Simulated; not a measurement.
A geometry optimisation was started from the structure below. Al(OEt)2, ligands placed rigidly round Al1: bent 150.

```xyz
17

Al    -0.0936    -0.3594    -1.1801
O      1.5106    -0.3594    -0.7502
C      2.8679    -0.2950    -0.4044
C      3.2974     1.1425    -0.1479
H      3.0262    -0.8997     0.4950
H      3.4569    -0.7225    -1.2232
H      2.7425     1.5537     0.6923
H      4.3620     1.1819     0.0738
H      3.0932     1.7500    -1.0271
O     -1.6970    -0.3594    -0.7504
C     -3.0295    -0.3992    -0.3103
C     -3.1079    -0.3489     1.2102
H     -3.5663     0.4538    -0.7426
H     -3.4915    -1.3238    -0.6774
H     -2.7060     0.5920     1.5755
H     -4.1402    -0.4427     1.5331
H     -2.5248    -1.1638     1.6338
```
Charge 0, spin multiplicity 2.

Task: What does the optimisation end at, by PBE0/def2-SVP, unrestricted as run?

Result: After 58 energy evaluations the energy has fallen by 10.5 kcal/mol and the intended bonds are there, in a shape that is bent, 117°. The end point (Cs): very flat minimum (lowest mode 16 cm⁻¹; its symmetry is not resolved).

Final geometry:
```xyz
17

Al    -0.1177    -0.1319    -1.0580
O      1.4652    -0.4035    -0.4987
C      2.7846    -0.0801    -0.8064
C      3.3354     0.9666     0.1416
H      3.3981    -0.9977    -0.7378
H      2.8817     0.2788    -1.8505
H      3.2626     0.6181     1.1829
H      4.3923     1.1825    -0.0802
H      2.7671     1.9065     0.0580
O     -1.3767    -0.8027    -0.1323
C     -2.7676    -0.8620    -0.0899
C     -3.3289     0.0314     0.9984
H     -3.2157    -0.5837    -1.0646
H     -3.0706    -1.9085     0.1007
H     -3.0779     1.0864     0.8051
H     -4.4252    -0.0568     1.0548
H     -2.9069    -0.2435     1.9769
```

At the end point <S²> = 0.75. Bonds are judged by distance (1.2 times the sum of covalent radii, 1.32 for bridging hydrogen, 1.5 where pieces are held stiffly; atoms across a flat four-ring of two O, N, S or halogen bridges, and doubly bridged s-block atoms, are not joined).

The first relaxation and Hessian took around 50 core-minutes (rough).
